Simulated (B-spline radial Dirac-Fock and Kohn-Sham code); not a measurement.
# X-ray form factors of thorium in several charge states

The computed values come from a radial atomic solver: relativistic Hartree-Fock (Dirac-Fock) wave functions, averaged over the configuration.

Configurations: Th²²⁺ [Xe] 4f14; Th²³⁺ [Kr] 4d10 4f14 5s2 5p5; Th²⁵⁺ [Kr] 4d10 4f14 5s2 5p3. The first column is f₀ of Th²²⁺, the others are differences from it.

```tsv
s (Å⁻¹)	Th²²⁺	Δ Th²³⁺	Δ Th²⁵⁺
0	68.000	-1.000	-3.000
0.1	67.288	-0.952	-2.860
0.2	65.241	-0.819	-2.472
0.3	62.097	-0.630	-1.915
0.4	58.194	-0.421	-1.297
0.5	53.889	-0.228	-0.719
0.7	45.274	+0.025	+0.054
0.9	37.788	+0.086	+0.260
1.1	31.767	+0.045	+0.145
1.4	24.998	-0.024	-0.068
```
